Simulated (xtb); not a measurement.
CH₆BeOSi, SMILES C[O][Be][SiH3]. All values are semi-empirical tight-binding results from xtb (GFN2-xTB unless named), good for trends rather than for accurate numbers. Geometry optimised at GFN2-xTB. Other conformers were not sampled.

Optimised geometry:

Bonds (Å): Be1–O2 1.370, Be1–Si7 2.153, O2–C3 1.373, C3–H4 1.095, C3–H5 1.095, C3–H6 1.095, Si7–H8 1.472, Si7–H9 1.472, Si7–H10 1.472. Bond angles (°): O2–Be1–Si7 179.6, Be1–O2–C3 179.8, O2–C3–H4 110.2, O2–C3–H5 110.2, O2–C3–H6 110.2, H4–C3–H5 108.7, H4–C3–H6 108.7, H5–C3–H6 108.7, Be1–Si7–H8 117.3, Be1–Si7–H9 117.7, Be1–Si7–H10 117.4, H8–Si7–H9 100.4, H8–Si7–H10 100.4, H9–Si7–H10 100.4.
Charge 0, spin multiplicity 1.

For metal compounds this method's bond lengths and energies can be far off.

```
Item                                           Value
-------------------------------------  -------------
point group as xtb finds it                       C3
orbital gap                                  4.44 eV
zero-point energy                      41.4 kcal/mol
G − E(el) at 298.15 K (modified RRHO)  22.5 kcal/mol
```

Task: Give the atomic charges and the Wiberg bond orders between heavy atoms. (Estimate from the structure and the level; the computed values follow.)

Result: charges (e) Be1 0.50, O2 -0.47, C3 0.07, H4 0.03, H5 0.03, H6 0.03, Si7 0.27, H8 -0.15, H9 -0.15, H10 -0.15. Bond orders Be1–O2 1.19, O2–C3 1.01, Be1–Si7 0.89.
